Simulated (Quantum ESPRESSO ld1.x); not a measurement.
Problem. Fr+, 86 electrons, occupied as [Rn] (the NIST ground configuration). All-electron calculation, scalar-relativistic Kohn-Sham, exchange-only B88, spin-unpolarised, spherical densities, point nucleus. Program: ld1.x of Quantum ESPRESSO 7.5. Some entries of the table are withheld. Estimate them.

orbital  occ.  eigenvalue (eV)  <r^2> (bohr^2)  <r> (bohr)
1s          2          -101433       0.0003050     0.01479
2s          2              (1)        0.004593     0.06218
2p          6         -15681.6        0.004005     0.05719
3s          2              (2)         0.02945      0.1604
3p          6         -3770.20         0.03102      0.1635
3d         10              (3)             (4)      0.1484
4s          2         -1111.01          0.1382         (5)
4p          6         -845.849          0.1598      0.3751
4d         10         -559.230          0.1765      0.3914
4f         14         -248.074          0.1864      0.3972
5s          2         -225.798          0.6281      0.7495
5p          6         -147.508          0.8072      0.8476
5d         10         -61.6157           1.223       1.035
6s          2         -32.6313           3.481       1.762
6p          6         -16.3602           5.756       2.253
7s          0          -5.5232           26.32       4.839
5f          0          -0.9311           245.9         (6)

Solution. 
(1) 2s eigenvalue (eV): -18559.2
(2) 3s eigenvalue (eV): -4580.75
(3) 3d eigenvalue (eV): -3008.06
(4) 3d <r^2> (bohr^2): 0.02575
(5) 4s <r> (bohr): 0.3501
(6) 5f <r> (bohr): 14.55

Run time: the calculation behind this took 0.81 s of wall time on one thread (processor not recorded).
